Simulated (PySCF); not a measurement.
Working out the ionisation energy of Ac

Ac [Rn] 6d1 7s2 (2D) → Ac+ [Rn] 7s2 (1S). All numbers are calculated (PySCF 2.14, scalar relativity by spin-free X2C-1e, in cc-pVTZ-X2C). Frozen: [Kr] 4d10 4f14. Energies in hartree (1 hartree = 27.21139 eV):

```tsv
part	Ac (lower)	Ac+ (upper)
UHF	-25701.274105	-25701.108448
MP2 opposite-spin	-0.593015	-0.586035
MP2 same-spin	-0.323251	-0.317398
```

What does Hartree-Fock give?

(-25701.108448) − (-25701.274105) = 0.165657 hartree = 4.508 eV.

What do MP2 and SCS-MP2 (6/5 opposite-spin, 1/3 same-spin) give?

The opposite-spin parts differ by 0.190 eV and the same-spin parts by 0.159 eV. MP2: 4.508 + (0.190) + (0.159) = 4.857 eV. SCS-MP2: 4.508 + 1.2 × (0.190) + (0.159)/3 = 4.789 eV.

Measured between the centres of the two terms (NIST): 5.214 eV, so MP2 (valence and next inner shell) is off by -0.357 eV.

One determinant can mix LS terms or lose the atom's symmetry, so its energy needn't be that of a pure term.

What remains against the reference includes basis incompleteness, the frozen core and correlation beyond second order.

Cost: two of the runs behind this (PySCF) took 2.5 s of wall time each, on 2 threads of Intel Xeon Platinum 8488C. The hosts were shared with other jobs. Work shared with other runs, such as the integrals, isn't counted.
